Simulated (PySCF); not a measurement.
The aim was a calculation of CN, charge +1, singlet, geometry from GFN2-xTB (a state made from the parent by changing its charge) with CCSD/def2-SV(P) in PySCF.

PySCF was given this input:
```python
from pyscf import gto, scf, cc

mol = gto.Mole()
mol.atom = '''
C    -0.00000000   -0.00000000   -0.59337256
Nn     0.00000000    0.00000000    0.50860505
'''
mol.basis = 'def2-sv(p)'
mol.charge = 1
mol.verbose = 4
mol.build()

mf = scf.RHF(mol)
mf.kernel()

mycc = cc.CCSD(mf)
mycc.kernel()
print('E(CCSD) = %.10f' % mycc.e_tot)
mf.analyze()
```

The log (banner, timings and long lists left out):

```
Traceback (most recent call last):
  File "input.py", line 11, in <module>
    mol.build()
  File "site-packages/pyscf/gto/mole.py", line 2558, in build
  File "site-packages/pyscf/gto/mole.py", line 394, in format_atom
  File "site-packages/pyscf/gto/mole.py", line 394, in <listcomp>
  File "site-packages/pyscf/gto/mole.py", line 373, in str2atm
  File "site-packages/pyscf/data/elements.py", line 1218, in _atom_symbol
RuntimeError: Unsupported atom symbol NN
```

Task: Why isn't this the intended calculation, and what should change?

Result: The element symbol of atom 2 was typed as Nn. The program stops before any SCF cycle: `RuntimeError: Unsupported atom symbol NN`. Mend: type N.
```diff
-Nn     0.00000000    0.00000000    0.50860505
+    N     0.00000000    0.00000000    0.50860505
 '''
```
The mended run converges to -91.86470 Eh. Its T1 diagnostic is 0.106, which is very large: singlet CN+ has strong multireference character, so CCSD on an RHF reference is not reliable for it.
